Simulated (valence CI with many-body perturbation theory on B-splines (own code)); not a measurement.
## Basis-set convergence for Md⁹⁵⁺

Computed by relativistic CI+MBPT: four valence electrons over a frozen Dirac-Fock core [He], radial functions for each j: 9 s, 9 p, 8 d, 6 f, 3 g, 1 h, with the one-electron correlation potential Σ1 (screened to all orders), the two-electron term Σ2, the three-electron term Σ3, Breit, model QED; selected single and double excitations, second order for the rest, scaled by the run's own slope (own B-spline code, finite nucleus).

No measured spectrum was set against this ion. As an estimate, large intervals hold to a few tenths of a per cent, small ones and those within an open d or f shell to about a per cent.

The reference run has the lowest level (2s^2 2p1/2^2) J=0 and an ionisation energy of 39454.6 eV. Its largest variational space holds 20000 state functions.

Levels are named by their leading jj configuration (3d3/2^4 stands for four electrons in 3d with j = 3/2), which in mixed levels can hold well under half, so a name can repeat and another be missing. Letters in brackets count levels of one name in rising energy.

Changed runs:
A. basis 6 s, 6 p, 5 d, 3 f, 1 g
B. basis 5 s, 5 p, 4 d, 2 f

Excitation energies of the reference run in Ry, and shifts in cm⁻¹:

```tsv
Level	Reference	A	B
(2s^2 2p1/2 2p3/2) J=1	470.5	+845	+646
(2s^2 2p1/2 2p3/2) J=2	471.5	+1124	+1214
(2s 2p1/2^2 2p3/2) J=2	508.4	+730	+27
(2s 2p1/2^2 2p3/2) J=1	518.6	+725	+282
(2s^2 2p3/2^2) J=2	947.5	+1443	+1166
(2s^2 2p3/2^2) J=0	955.0	+1234	+1090
(2s 2p1/2 2p3/2^2) J=2 [a]	976.7	+1092	+87
(2s 2p1/2 2p3/2^2) J=3	979.9	+1853	+1297
(2s 2p1/2 2p3/2^2) J=0	988.9	+808	+81
(2s 2p1/2 2p3/2^2) J=1 [a]	991.4	+1522	+932
(2s 2p1/2 2p3/2^2) J=2 [b]	991.5	+1644	+1341
(2s 2p1/2 2p3/2^2) J=1 [b]	992.0	+1454	+885
Ionisation energy (eV)	39454.6	+0.14	+0.062
```

Timing: 3 timed runs behind this needed 5.2 to 19 s of wall time each, on one thread of Arm Neoverse V1. The hosts were shared with other jobs.
